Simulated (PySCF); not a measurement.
Structure problem from calculated spectra and properties.

Formula: C3H9BSi.

* NMR, other nuclei: isotropic shieldings of nuclei other than C and H, by class: 85 (1 B), 387 (1 Si) ppm [GIAO PBE0/pcSseg-1]
* Dipole: 1.42 D [PBE0/def2-SVPD]
* 1H NMR: chemical shifts (computed TMS as zero) by class: 5.21 (1 H), 4.93 (1 H), 3.76 (2 H), 3.26 (1 H), 0.85 (2 H), 0.34 (2 H) ppm [GIAO PBE0/pcSseg-1]
* UV, first state: lowest singlet excitation: 5.84 eV (212 nm, f = 0.028) [TDDFT PBE0/def2-SVPD]
* UV, strongest line: among the 10 lowest singlet transitions: S7 at 7.51 eV (165 nm, f = 0.125) [TDDFT PBE0/def2-SVPD]
* 13C NMR: chemical shifts (computed TMS as zero) by class: 34.4 (1 C), -4.9 (2 C) ppm [GIAO PBE0/pcSseg-1]
* Polarisability: 76.1 au [PBE0/def2-SVPD]
* Triplet: lowest triplet excitation (Tamm–Dancoff): 5.36 eV [TDA PBE0/def2-SVPD]
* Rotational structure: rotational constants A, B, C: 7.276, 3.439, 2.761 GHz [PBE0-D3(BJ)/def2-SVP]

Electronic properties: PySCF, gas phase, density fitting. Levels stand in brackets. The structure is a single PBE0-D3(BJ)/def2-SVP conformer in the gas phase; no vibrational or solvent corrections. NMR classes are plain means over equivalent atoms (diastereotopic ones count apart unless rotation or inversion swaps them), as if these changed places fast.

Problem. Give a SMILES that accounts for the data.

Solution. Numbering: `[BH2:1][CH:2]1[CH2:3][SiH2:4][CH2:5]1`. 3 carbons fall into 2 classes; from least to most shielded: ring sp3 carbon bound to boron [C2] (34.4 ppm), ring sp3 carbon bound to silicon [C3/C5] (-4.9 ppm, 2 C, up to 27.5 ppm apart in this geometry). Hydrogen classes from least to most shielded: 1 H on an SiH2 silicon, Si4 (5.21 ppm), 1 H on an SiH2 silicon, Si4 (4.93 ppm), 2 H on a three-coordinate boron, B1 (3.76 ppm), 1 H on an sp3 carbon bound to boron, C2 (3.26 ppm), 2 H on 2 like atoms (sp3 carbon bound to silicon), C3/C5 (0.85 ppm, a mean of values up to 0.8 ppm apart in this geometry), 2 H on 2 like atoms (sp3 carbon bound to silicon), C3/C5 (0.34 ppm, a mean of values up to 1.9 ppm apart in this geometry). The other shieldings belong to: 85 ppm, three-coordinate boron [B1]; 387 ppm, SiH2 silicon [Si4]. The optimised geometry has point group C1 and is an asymmetric top. Structure: `BC1C[SiH2]C1`. The assignments are read from this structure; whether some other isomer fits the data as well wasn't checked.

Wall time of the runs with 14 atoms in the input: PBE0/pcSseg-1 NMR shielding, 11 s; PBE0-D3(BJ)/def2-SVP geometry optimisation, 35 s; TDDFT PBE0/def2-SVPD, 73 s. They ran on one thread of Arm Neoverse V2. Each time covers all that its run computed. The hosts were shared with other jobs, which can slow a run.
